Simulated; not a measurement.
The curium ion Cm27+, 69 electrons, occupied as [Xe] 4f14 5d1 (the NIST ground configuration). Method: Dirac Kohn-Sham, exchange-only PBE, spin-unpolarised, spherical densities, finite nucleus; open shells fill j = l - 1/2 first; Fermi nuclear charge, rms radius 5.8153 fm; computed with a radial shooting solver on a logarithmic mesh with Libxc functionals.

Unscreened Slater integrals over Kohn-Sham orbitals (cm^-1). Large and small components are both included. Empty in this configuration: 5d5/2.

integral          value
F0(5d3/2,5d3/2)  287030
F2(5d3/2,5d3/2)  152140
F0(5d3/2,5p3/2)  293320
F2(5d3/2,5p3/2)  156140
G1(5d3/2,5p3/2)  198120
G3(5d3/2,5p3/2)  126850
F0(5d3/2,5p1/2)  305300
G1(5d3/2,5p1/2)  191770
F0(5d3/2,5s1/2)  307860
G2(5d3/2,5s1/2)  147160
F0(5d3/2,5d5/2)  283700
F2(5d3/2,5d5/2)  150300
G2(5d3/2,5d5/2)  149690
G4(5d3/2,5d5/2)  103760
F0(5p3/2,5p3/2)  300290
F2(5p3/2,5p3/2)  161650
F0(5p3/2,5p1/2)  313430
G2(5p3/2,5p1/2)  157820
F0(5p3/2,5s1/2)  316260
G1(5p3/2,5s1/2)  202130
F0(5p3/2,5d5/2)  289710
F2(5p3/2,5d5/2)  153750
G1(5p3/2,5d5/2)  194580
G3(5p3/2,5d5/2)  124350
F0(5p1/2,5p1/2)  329730
F0(5p1/2,5s1/2)  333180
G1(5p1/2,5s1/2)  230050
F0(5p1/2,5d5/2)  301000
G3(5p1/2,5d5/2)  116200
F0(5s1/2,5s1/2)  336820
F0(5s1/2,5d5/2)  303430
G2(5s1/2,5d5/2)  139070
F0(5d5/2,5d5/2)  280550
F2(5d5/2,5d5/2)  148820
F4(5d5/2,5d5/2)  103120

The calculation behind this took 0.13 s of wall time on one thread (processor not recorded).
